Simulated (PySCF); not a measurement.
Compound: C2AgNOS (singlet state).
Bonds: Ag1–C2, Ag1–N4, C2–O3, N4–C5, C5–S6.

The closed-shell ground state was solved at several levels (PySCF, density fitting, gas phase). Isolated species at its PBE0-D3(BJ)/def2-SVP geometry, gas phase. Atoms past krypton carry effective core potentials; spin–orbit coupling is left out.

```tsv
level	basis functions	HOMO (eV)	LUMO (eV)	gap (eV)	dipole (D)
CAM-B3LYP/def2-SVPD	144	-7.49	-2.00	5.49	8.76
B3LYP/pcSseg-1 (def2-TZVP on Ag)	132	-6.12	-3.19	2.93	7.71
```

(1) What might PBE0/pcSseg-1 (def2-TZVP on Ag) (132 basis functions) give for the same quantities?

(2) Over all these levels, which gives the widest orbital gap and which the narrowest?

(3) How far do the dipole and the HOMO energy spread over the levels?

## Answers

(1) HOMO -6.31 eV, LUMO -2.98 eV, gap 3.33 eV, dipole 8.16 D.

(2) CAM-B3LYP/def2-SVPD (range-separated hybrid) has the widest, 5.49 eV, and B3LYP/pcSseg-1 (def2-TZVP on Ag) (global hybrid, 20 % exact exchange) the narrowest, 2.93 eV. Functional and basis both differ between the two, so the spread mixes both effects.

(3) The dipole runs from 7.71 to 8.76 D (mean 8.21 D) and the HOMO from -7.49 to -6.12 eV.

Wall times with 6 atoms in the input: B3LYP/pcSseg-1 Ag:def2-TZVP NMR shielding, 5.2 s; PBE0/pcSseg-1 Ag:def2-TZVP NMR shielding, 5.4 s; TDDFT CAM-B3LYP/def2-SVPD, 20 s. They ran on one thread (processor not recorded). Each time covers all that its run computed.
